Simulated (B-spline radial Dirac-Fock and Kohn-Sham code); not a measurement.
Ionisation of each subshell: Cf⁵⁺

System: californium as Cf⁵⁺, configuration [Rn] 5f7; nuclear rms radius 5.8435 fm (A = 251).

Level of theory: relaxed Dirac-Fock hole states (ΔSCF) with Breit and QED corrections and a finite nucleus; a radial atomic solver. No correlation. Energies are counted from the vacuum level.

All terms are in eV, carry their sign (relaxation lowers the binding energy) and add up to the binding energy; ⟨r⟩ is the mean radius of the orbital in the initial state.

```
subshell  −ε (Koopmans)  relaxation    Breit  self-energy  vacuum polarisation  binding energy  ⟨r⟩ (bohr)
      1s       136041.8     -109.81  -600.02      -443.73               122.09        135010.3       0.012
      2s        26293.5      -65.24   -77.04       -75.90                20.37         26095.7       0.051
   2p1/2        25389.2      -71.59  -127.69        -9.19                 3.03         25183.7       0.041
   2p3/2        20118.1      -64.11   -64.49        -7.07                -0.58         19981.8       0.052
      3s         6911.3      -36.88   -15.65       -17.84                 4.82          6845.7       0.133
   3p1/2         6498.3      -38.67   -26.31        -2.64                 0.80          6431.5       0.125
   3p3/2         5252.4      -34.54   -12.39        -1.93                -0.18          5203.4       0.145
   3d3/2         4612.1      -38.52   -11.32         1.07                -0.21          4563.2       0.125
   3d5/2         4370.8      -37.21    -7.50         0.47                -0.19          4326.4       0.130
      4s         1922.3      -17.17    -3.72        -4.86                 1.32          1897.9       0.289
   4p1/2         1731.1      -17.42    -6.38        -0.62                 0.21          1706.9       0.286
   4p3/2         1392.0      -15.27    -2.55        -0.44                -0.06          1373.7       0.323
   4d3/2         1090.2      -15.70    -1.98         0.33                -0.07          1072.8       0.317
   4d5/2         1029.0      -15.09    -1.04         0.18                -0.06          1013.0       0.328
   4f5/2          631.0      -16.23    -0.13         0.31                -0.05           614.9       0.313
   4f7/2          614.4      -15.90     0.30         0.25                -0.05           599.0       0.318
      5s          506.0       -6.66    -0.86        -1.26                 0.35           497.5       0.593
   5p1/2          425.7       -6.38    -1.46        -0.12                 0.05           417.8       0.612
   5p3/2          339.8       -5.25    -0.47        -0.08                -0.02           334.0       0.688
   5d3/2          218.9       -4.55    -0.26         0.10                -0.02           214.2       0.755
   5d5/2          205.7       -4.24    -0.06         0.07                -0.02           201.4       0.781
      5f          74.67       -2.43     0.13         0.06                -0.01           72.41       1.046
      6s          128.1       -1.12    -0.18        -0.28                 0.08           126.6       1.271
   6p1/2          100.2       -0.99    -0.27        -0.02                 0.01           98.89       1.374
   6p3/2          82.98       -0.64    -0.07        -0.01                -0.01           82.25       1.566
```

For the deepest level, K (1s), the Breit terms make up -0.444 % of the binding energy, QED -0.238 % and orbital relaxation -0.081 %.

Going to the tabulated ground configuration of the next ion removes an electron from O6,7 (5f), computed at 72.41 eV. NIST lists 75 ± 2 eV as the ionisation energy of this species (theoretical), +2.59 eV from the computed value. Where a p, d or f shell is open in either ion the computed value averages over both j values and all terms, while the table refers to the lowest levels; that difference holds spin-orbit splitting (largest in heavy or highly charged ions), term energies where several electrons share open shells, and correlation, and it can reach 10 % or more.
